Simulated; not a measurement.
Reactions of `CB(S)Br`.

Program: an electronic-structure code. Geometries: PBE0-D4/def2-TZVP. ΔE: electronic, gas phase. CBS: MP2 limit from def2 TZ/QZ plus the TZ coupled-cluster correction, frozen cores. This one scheme is used for every species. Functionals use def2-TZVPP. For Br outer-core shells are correlated without core-valence functions, which leaves a few kJ/mol of doubt a bond. Scalar relativity is left out up to krypton. Each species was taken in one conformer, which may not be the lowest. Close contacts that the SMILES don't draw, and that count in the energies: S···Al 2.50 Å in `[CH3][AlH][CH2]S`.

| reaction | ωB97X-V (kJ/mol) | CCSD(T)/CBS(def2) (kJ/mol) |
| --- | --- | --- |
| `CB(S)Br` + `O[Si](F)([SiH3])Cl` → `CB(Cl)Br` + `O[Si](F)([SiH3])S` | 36 | 37 |
| `CB(S)Br` + `CB([SiH3])CF` → `CB(Br)CF` + `CB([SiH3])S` | -18 | -20 |
| `CB(S)Br` + `CB(N)CCl` → `NB(S)Br` + `CB(C)CCl` | 25 | 28 |
| `CB(S)Br` + `C[SiH3]` → `CB(S)C[SiH3]` + HBr | 64 | 65 |
| `CB(S)Br` + `COB(N)N` → `COB(S)Br` + `CB(N)N` | -12 | -12 |
| `CB(S)Br` + `C=CO[Si](F)(F)F` → `C=COB(C)S` + `F[Si](F)(F)Br` | -20 | -15 |
| `CB(S)Br` + `CSP` → `CSB(C)Br` + `PS` | -7 | -8 |
| `CB(S)Br` + `C[O][Zn][CH3]` → `COB(C)S` + `[CH3][Zn][Br]` | -175 | -172 |
| `CB(S)Br` + `CO[CH2][AlH][CH3]` → `COB(C)Br` + `[CH3][AlH][CH2]S` | -131 | -136 |
| `CB(S)Br` + `C=C(S)OC` → `SB(S)Br` + `C=C(C)OC` | -75 | -77 |

Largest T1 diagnostic: 0.015, for `C[O][Zn][CH3]`.

Wall times of runs on species here (2 to 14 atoms): PBE0-D4/def2-TZVPP single point (31 runs), 0.5 to 9 s each on 2 to 4 threads; CCSD(T)/def2-TZVPP single point (29 runs), 0.89 s to 15 min each on 2 to 4 threads, plus one NVIDIA H100 GPU for 5 of the runs. They ran on various AMD EPYC, Arm Neoverse and Intel Xeon processors (where recorded). Some hosts and some GPUs were shared, and the program was a development build.
